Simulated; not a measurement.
Results of a calculation; reference values are marked as such.
Problem. Ionisation of Pu, [Rn] 5f6 7s2, to Pu+, [Rn] 5f6 7s1, under several functionals. Dirac Kohn-Sham, spin-unpolarised, spherical densities, point nucleus; open shells are shared between the two j in proportion to 2j + 1; a radial shooting solver on a logarithmic mesh with Libxc functionals. The NIST Atomic Spectra Database gives 6.026 eV (measured). Rank these functionals by the error of their Delta-SCF ionisation energy: revPBE; exchange-only LDA; PBEsol; OLYP; RPBE; exchange-only B88; LDA (Slater exchange, Perdew-Zunger correlation); LDA (Slater exchange, VWN5 correlation).

Solution. From best to worst: OLYP 5.948 eV (-0.078); RPBE 6.234 eV (+0.208); revPBE 6.254 eV (+0.228); exchange-only B88 5.768 eV (-0.258); exchange-only LDA 5.720 eV (-0.306); PBEsol 6.378 eV (+0.352); LDA (Slater exchange, VWN5 correlation) 6.586 eV (+0.561); LDA (Slater exchange, Perdew-Zunger correlation) 6.594 eV (+0.569). Spin polarisation and multiplet splitting are left out, so open shells lie too high by an amount that depends on their filling. Sharing an open shell by 2j + 1 raises it above the true ground level by a part of the spin-orbit splitting, which enters the differences from NIST.

Beside tabulated values, note that spin-unpolarised runs miss the spin-polarisation part of the exchange energy of open shells.

Timing: 16 timed runs behind this took 0.21 to 0.38 s of wall time each (median 0.23 s), on one thread (processor not recorded).
